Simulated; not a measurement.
The numbers below are computed, except where a source is named.
Zn III, configuration [Ne] 3s2 3p5.5 3d10 4s0.5 (fractional occupations, a model configuration). Level of theory: scalar-relativistic Kohn-Sham, exchange-only r2SCAN, spin-polarised, spherical densities, finite nucleus; open shells are filled with parallel spins first; meta-GGA in the generalised Kohn-Sham scheme; Fermi nuclear charge, rms radius 3.9283 fm (a radial shooting solver on a logarithmic mesh with Libxc functionals).

Unscreened Slater integrals over Kohn-Sham orbitals (eV). They are taken over the spin-up orbitals. Empty in this configuration: 4p.

integral     value
F0(4s,4s)   11.167
F0(4s,3d)   14.080
G2(4s,3d)   1.5760
F0(4s,3p)   14.338
G1(4s,3p)  0.85120
F0(4s,3s)   14.387
G0(4s,3s)  0.61373
F0(4s,4p)   10.130
G1(4s,4p)   6.7230
F0(3d,3d)   29.799
F2(3d,3d)   13.688
F4(3d,3d)   8.4977
F0(3d,3p)   31.965
F2(3d,3p)   15.036
G1(3d,3p)   18.552
G3(3d,3p)   11.258
F0(3d,3s)   32.576
G2(3d,3s)   14.070
F0(3d,4p)   12.008
F2(3d,4p)   2.5395
G1(3d,4p)   1.0652
G3(3d,4p)  0.88443
F0(3p,3p)   34.693
F2(3p,3p)   17.343
F0(3p,3s)   35.387
G1(3p,3s)   23.426
F0(3p,4p)   12.174
F2(3p,4p)   2.0735
G0(3p,4p)  0.50211
G2(3p,4p)  0.57065
F0(3s,3s)   36.145
F0(3s,4p)   12.206
G1(3s,4p)  0.56823
F0(4p,4p)   9.3742
F2(4p,4p)   5.0057

Derived for the open shells (J is the average intra-shell exchange parameter used in DFT+U). 3p: J = F2/5 = 3.469 eV.

The run behind this took 0.21 s (wall time) on one thread (processor not recorded).
